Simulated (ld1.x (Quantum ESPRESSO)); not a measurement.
Pseudopotential generation for Np: RRKJ, PBE, non-relativistic.

ld1.x (Quantum ESPRESSO) 7.5 was run on this input:

```
&input
   title='Np', zed=93., rel=0, dft='PBE', iswitch=3,
   config='[Rn] 5f4 6d1.5 7s1.5 7p0',
   nld=4, rlderiv=4.35, eminld=-4.0, emaxld=5.0, deld=0.02
 /
 &inputp
   pseudotype=2, tm=.false., lloc=0,
   nlcc=.false.,
   file_pseudopw='Np.UPF', file_wfcaegen='ae.wfc', file_wfcncgen='nc.wfc', file_beta='beta', file_chi='chi'
 /
4
6P  2  1   6.00   0.00  3.20  3.20  0.0
6D  3  2   1.50   0.00  2.80  2.80  0.0
5F  4  3   4.00   0.00  0.95  0.95  0.0
7S  1  0   1.50   0.00  4.00  4.00  0.0
 &test
   configts(1)='5f4 6p6 6d1.5 7s1.5 7p0'
 /
```

Command:

```bash
ld1.x < Np.in > Np.out
```

The program printed (shortened: banner, matrices, multipoles, cross overlaps and the repeated all-electron block are left out):

```
Program LD1 v.7.5
     --------------------------- All-electron run ----------------------------

     Np

     atomic number is 93.00
     dft =PBE   lsd =0 sic =0 latt =0  beta=0.20 tr2=1.0E-14
     Exchange-correlation= PBE
                           (   1   4   3   4   0   0   0)
     mesh =1293 r(mesh) = 101.23054 a.u. xmin = -7.00 dx = 0.01250
     1 Ry =  13.60569312 eV

     n l     nl                  e(Ry)          e(Ha)          e(eV)
     1 0     1S 1( 2.00)     -7551.0330     -3775.5165   -102737.0375
     2 0     2S 1( 2.00)     -1312.2821      -656.1410    -17854.5075
     2 1     2P 1( 6.00)     -1270.0737      -635.0368    -17280.2324
     3 0     3S 1( 2.00)      -331.7101      -165.8550     -4513.1454
     3 1     3P 1( 6.00)      -311.0257      -155.5129     -4231.7203
     4 0     4S 1( 2.00)       -84.0310       -42.0155     -1143.3004
     4 1     4P 1( 6.00)       -74.4524       -37.2262     -1012.9765
     3 2     3D 1(10.00)      -272.3874      -136.1937     -3706.0191
     5 0     5S 1( 2.00)       -18.3076        -9.1538      -249.0869
     5 1     5P 1( 6.00)       -14.5810        -7.2905      -198.3841
     4 2     4D 1(10.00)       -56.5887       -28.2943      -769.9280
     6 0     6S 1( 2.00)        -2.6428        -1.3214       -35.9572
     5 2     5D 1(10.00)        -8.0628        -4.0314      -109.7001
     4 3     4F 1(14.00)       -31.8228       -15.9114      -432.9706
     6 1     6P 1( 6.00)        -1.6119        -0.8059       -21.9310
     5 3     5F 1( 4.00)        -0.7464        -0.3732       -10.1559
     6 2     6D 1( 1.50)        -0.2299        -0.1150        -3.1286
     7 0     7S 1( 1.50)        -0.2302        -0.1151        -3.1322
     7 1     7P 1( 0.00)        -0.0899        -0.0449        -1.2225

     final scf error:  1.9E-15 reached in 100 iterations

     Etot =  -52671.137778 Ry,  -26335.568889 Ha, -716627.337041 eV

     Ekin =   52660.583777 Ry,   26330.291888 Ha,  716483.742541 eV
     Encl = -124943.602799 Ry,  -62471.801400 Ha,-1699944.317365 eV
     Eh   =   20497.680133 Ry,   10248.840067 Ha,  278885.145624 eV
     Exc  =    -885.798888 Ry,    -442.899444 Ha,  -12051.907841 eV

     normalization and overlap integrals

     s(1S/1S) =  1.000000  <r> =   0.0163  <r2> =    0.0004  r(max) =   0.0108
     s(2S/2S) =  1.000000  <r> =   0.0680  <r2> =    0.0054  r(max) =   0.0581
     s(2P/2P) =  1.000000  <r> =   0.0574  <r2> =    0.0040  r(max) =   0.0453
     s(3S/3S) =  1.000000  <r> =   0.1692  <r2> =    0.0326  r(max) =   0.1580
     s(3P/3P) =  1.000000  <r> =   0.1604  <r2> =    0.0297  r(max) =   0.1484
     s(4S/4S) =  1.000000  <r> =   0.3605  <r2> =    0.1461  r(max) =   0.3430
     s(4P/4P) =  1.000000  <r> =   0.3597  <r2> =    0.1465  r(max) =   0.3387
     s(3D/3D) =  1.000000  <r> =   0.1389  <r2> =    0.0225  r(max) =   0.1156
     s(5S/5S) =  1.000000  <r> =   0.7426  <r2> =    0.6153  r(max) =   0.7081
     s(5P/5P) =  1.000000  <r> =   0.7737  <r2> =    0.6708  r(max) =   0.7261
     s(4D/4D) =  1.000000  <r> =   0.3556  <r2> =    0.1451  r(max) =   0.3262
     s(6S/6S) =  1.000000  <r> =   1.6619  <r2> =    3.0838  r(max) =   1.5180
     s(5D/5D) =  1.000000  <r> =   0.8588  <r2> =    0.8361  r(max) =   0.7826
     s(4F/4F) =  1.000000  <r> =   0.3417  <r2> =    0.1361  r(max) =   0.2773
     s(6P/6P) =  1.000000  <r> =   1.8738  <r2> =    3.9509  r(max) =   1.6568
     s(5F/5F) =  1.000000  <r> =   1.2536  <r2> =    1.9067  r(max) =   0.9559
     s(6D/6D) =  1.000000  <r> =   3.0241  <r2> =   10.9614  r(max) =   2.2646
     s(7S/7S) =  1.000000  <r> =   4.7718  <r2> =   25.7482  r(max) =   4.0751
     s(7P/7P) =  1.000000  <r> =   6.3276  <r2> =   45.8213  r(max) =   5.2326

     ------------------------ End of All-electron run ------------------------

     --------------------- Generating NC pseudopotential ---------------------

      Generating local pot.: lloc=0, matching radius rcloc =   4.0000

      Wfc   6P  rcut= 3.214  Estimated cut-off energy=       18.08 Ry
      This function has    0 nodes for 0 < r <    3.214

      Wfc   6D  rcut= 2.766  Estimated cut-off energy=       30.35 Ry
      This function has    0 nodes for 0 < r <    2.766

      Wfc   5F  rcut= 0.944  Estimated cut-off energy=      326.30 Ry
      This function has    0 nodes for 0 < r <    0.944

     ------------------- End of pseudopotential generation -------------------

     Computing logarithmic derivative in   4.36523
     Message from routine compute phi:
     negative determinant

      ld=  -0.084048 f2ae -0.102339 faenor  0.469086
     Message from routine run_pseudo:
     Warning: convergence not achieved
     Computing logarithmic derivative in   4.36523
     Computing the partial wave expansion
       no projector for channel:   0
     R is outside the sphere for l=    1 j= 0.00
     R is outside the sphere for l=    2 j= 0.00
     R is outside the sphere for l=    3 j= 0.00

     ---------------------- Testing the pseudopotential ----------------------

     Np

     atomic number is 93.00   valence charge is 13.00
     dft =PBE   lsd =0 sic =0 latt =0  beta=0.20 tr2=1.0E-14
     mesh =1293 r(mesh) = 101.23054 xmin = -7.00 dx = 0.01250

     n l     nl             e AE (Ry)        e PS (Ry)    De AE-PS (Ry)
     4 3     5F   1( 4.00)       -0.74645       -0.74645        0.00000
     2 1     6P   1( 6.00)       -1.61190       -1.61190        0.00000
     3 2     6D   1( 1.50)       -0.22995       -0.22995       -0.00000
     1 0     7S   1( 1.50)       -0.23021       -0.23021        0.00000
     3 1     7P   1( 0.00)       -0.08985       -0.06907       -0.02078  !

     eps = 2.3E-10  iter =201

     Etot =  -52671.137778 Ry,  -26335.568889 Ha, -716627.337041 eV
     Etotps =   -86.262196 Ry,     -43.131098 Ha,   -1173.656960 eV

     Ekin =      69.339699 Ry,      34.669850 Ha,     943.414669 eV
     Encl =    -130.410690 Ry,     -65.205345 Ha,   -1774.327830 eV
     Ehrt =      76.214039 Ry,      38.107019 Ha,    1036.944826 eV
     Ecxc =     -11.010528 Ry,      -5.505264 Ha,    -149.805871 eV
     Epseu=     -90.394715 Ry,     -45.197358 Ha,   -1229.882756 eV

     ---------------------- End of pseudopotential test ----------------------
```

Generation and configuration tests took about 5.1 s on one core of a shared server CPU.
